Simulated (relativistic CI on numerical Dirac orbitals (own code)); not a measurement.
Radial Dirac CI calculation of Bh.

Command:

```sh
python run_levels.py task.json out
```

Input:

```
atom Bh  Z=107  charge=0  electrons=107
nucleus A=270  rms_radius_fm=5.9733
hamiltonian dirac-coulomb  breit=on  qed=on  c_scale=1
orbitals kli  potential=per-configuration
slater_scale 1
correlation none
mixing on
grid step=0.0125 r_max=393.8
scf mixing=1.8 start=green max_iterations=100 tolerance=2e-08 node_fill=0.05
configurations
  [Rn] 5f14 6d5 7s2
  [Rn] 5f14 6d6 7s
  [Rn] 5f14 6d7
  [Rn] 5f14 6d4 7s2 7p
  [Rn] 5f14 6d4 7s2 8s
end
```

Output:

```
SCF 1: [Rn] 5f14 6d5 7s2
 iter      energy (Ha)   residual   last orbital (Ha)
    1    -41738.467225   2.57e+00     -0.58265
    2    -41043.962707   1.50e+01     -0.07513
    3    -41706.224388   3.06e+00     -1.52128
    4    -41765.420503   1.21e+00     -0.66942
    5    -41769.396193   5.61e-01     -0.73666
    6    -41769.653477   4.37e-01     -0.72297
    7    -41769.626533   4.59e-01     -0.73152
    8    -41769.652127   4.35e-01     -0.71586
    9    -41769.831540   1.65e-01     -0.56641
   10    -41769.831660   1.64e-01     -0.56429
   11    -41769.846036   1.55e-02     -0.40271
   12    -41769.847950   5.84e-03     -0.40715
   13    -41769.847756   2.94e-03     -0.40786
   14    -41769.848175   1.02e-03     -0.40947
   15    -41769.848074   6.68e-04     -0.40991
   16    -41769.848286   2.55e-04     -0.40984
   17    -41769.848251   1.08e-04     -0.40982
   18    -41769.848182   1.49e-04     -0.40983
   19    -41769.848230   5.50e-06     -0.40981
   20    -41769.848228   2.11e-06     -0.40982
   21    -41769.848228   4.49e-08     -0.40982
   22    -41769.848228   4.12e-08     -0.40982
   23    -41769.848228   2.89e-09     -0.40982
SCF 2: [Rn] 5f14 6d6 7s
 iter      energy (Ha)   residual   last orbital (Ha)
    1    -41737.636438   2.57e+00     -0.58265
    2    -41024.834981   1.58e+01     -0.06315
    3    -41698.110818   3.31e+00     -1.51454
    4    -41764.742414   1.32e+00     -0.67336
    5    -41769.278426   5.86e-01     -0.75098
    6    -41769.451094   5.11e-01     -0.71541
    7    -41769.649828   3.27e-01     -0.65570
    8    -41769.659092   3.12e-01     -0.63715
    9    -41769.729951   1.55e-01     -0.52177
   10    -41769.733873   1.40e-01     -0.51717
   11    -41769.743939   2.50e-02     -0.36754
   12    -41769.744524   2.24e-02     -0.36893
   13    -41769.747087   4.42e-03     -0.37684
   14    -41769.747588   2.04e-04     -0.37876
   15    -41769.747515   2.04e-04     -0.37869
   16    -41769.747545   3.72e-05     -0.37867
   17    -41769.747545   1.27e-05     -0.37866
   18    -41769.747543   1.79e-06     -0.37866
   19    -41769.747543   1.58e-06     -0.37866
   20    -41769.747543   2.91e-07     -0.37866
   21    -41769.747543   2.11e-07     -0.37866
   22    -41769.747543   2.17e-08     -0.37866
   23    -41769.747543   1.08e-08     -0.37866
SCF 3: [Rn] 5f14 6d7
 iter      energy (Ha)   residual   last orbital (Ha)
    1    -41736.725375   2.58e+00     -0.74339
    2    -41038.063435   1.59e+01     -0.03149
    3    -41699.773447   3.23e+00     -1.51288
    4    -41764.509951   1.33e+00     -0.69547
    5    -41769.104083   6.16e-01     -0.69296
    6    -41769.333988   4.99e-01     -0.63562
    7    -41769.473404   3.70e-01     -0.56169
    8    -41769.491284   3.45e-01     -0.54255
    9    -41769.605863   4.50e-02     -0.27434
   10    -41769.543788   2.69e-01     -0.49575
   11    -41769.614378   1.05e-02     -0.21547
   12    -41769.613788   3.05e-03     -0.21232
      ... 32 steps not shown
SCF 5: [Rn] 5f14 6d4 7s2 8s
 iter      energy (Ha)   residual   last orbital (Ha)
    1    -41739.522306   2.55e+00     -0.10550
    2    -41384.074074   1.52e+01     -0.04878
    3    -41730.956064   2.26e+00     -0.63984
    4    -41766.653915   1.02e+00     -0.20184
    5    -41769.474764   4.35e-01     -0.21460
    6    -41769.542421   3.72e-01     -0.19012
    7    -41769.637213   2.03e-01     -0.15088
    8    -41769.632845   2.15e-01     -0.15434
    9    -41769.675483   1.07e-01     -0.10932
   10    -41769.673548   3.07e-02     -0.08508
   11    -41769.675585   1.27e-02     -0.08899
   12    -41769.676457   2.76e-03     -0.08945
   13    -41769.677302   4.71e-03     -0.09002
   14    -41769.677250   4.32e-03     -0.08996
   15    -41769.677249   2.52e-03     -0.08986
   16    -41769.677141   1.11e-03     -0.08977
   17    -41769.677083   9.43e-06     -0.08970
   18    -41769.677082   4.63e-06     -0.08970
   19    -41769.677082   1.43e-07     -0.08970
   20    -41769.677082   1.56e-07     -0.08970
   21    -41769.677082   8.86e-09     -0.08970
orbital energies (Ha): 5f5/2 -1.5387  5f7/2 -1.3912  6s -3.6919  6p1/2 -2.5465  6p3/2 -1.5329  6d3/2 -0.3410  6d5/2 -0.2816  7s -0.4098
configuration averages (Ha): Dirac-Coulomb, Breit, QED
  6d5 7s2                     -41769.848228   66.448485   47.848697
  6d6 7s                      -41769.747543   66.447563   47.847189
  6d7                         -41769.613609   66.446701   47.845784
  6d4 7s2 7p                  -41769.747633   66.449209   47.849236
  6d4 7s2 8s                  -41769.677082   66.448891   47.849387
levels: no., configuration, term, J, E (cm-1), weight
   1 6d5 7s2                6S   5/2              0.0  0.71
   2 6d4 7s2 7p             6F*  1/2           7722.2  0.44
   3 6d5 7s2                2D   5/2          10273.8  0.18
   4 6d4 7s2 7p             4P*  1/2          10959.6  0.42
   5 6d4 7s2 7p             6F*  3/2          12495.6  0.73
   6 6d5 7s2                4P   3/2          13636.7  0.41
   7 6d5 7s2                4G   7/2          15396.0  0.48
   8 6d5 7s2                4G   5/2          15897.7  0.43
   9 6d5 7s2                4P   1/2          15918.7  0.58
  10 6d4 7s2 7p             6F*  5/2          16223.5  0.66
  11 6d5 7s2                4G   11/2         17439.0  0.70
  12 6d5 7s2                4G   9/2          18001.9  0.71
  13 6d4 7s2 7p             6D*  3/2          18212.5  0.50
  14 6d4 7s2 7p             6F*  7/2          19339.3  0.44
lowest total energy -41655.708468 Ha
end: converged
```

Against the reference input this run has: SCF mixing 1.8. The reference run ends at -41655.708468 Ha with Breit and QED terms. The iteration limit was 100 against 150. The change (SCF mixing 1.8) leaves the energy and the levels as they were.

With so few configurations and no correlation, terms lie too far apart (by 10 to 50 % or more near neutrality), their order can be wrong, and levels of other configurations are missing. Terms and fine structure of an open d or f shell near neutrality can be off by tens of per cent either way.

Run time about 2.2 s of CPU on one thread of Neoverse-N1 (shared host).
